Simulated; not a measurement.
Someone proposes this structure and relaxes it. GeCl2, multiplicity 1.

```xyz
3

Ge    -0.0056     0.0121     0.9733
Cl     1.0543     1.2720    -0.4826
Cl    -1.0488    -1.2841    -0.4906
```
Charge 0, spin multiplicity 1.

Calculation: PBE0/def2-TZVP, unrestricted.

After 4 energy evaluations the energy has fallen by 0.39 kcal/mol and the intended bonds are there, in a shape that is bent, 100°. The end point (C2v): minimum.

Final geometry:
```xyz
3

Ge    -0.0093     0.0068     0.9338
Cl     1.0677     1.2886    -0.4656
Cl    -1.0585    -1.2954    -0.4681
```

No other multiplicity that converged ends lower. At the end point <S²> = 0.00. Bonds are judged by distance (1.2 times the sum of covalent radii, 1.32 for bridging hydrogen, 1.5 where pieces are held stiffly; atoms across a flat four-ring of two O, N, S or halogen bridges, and doubly bridged s-block atoms, are not joined).
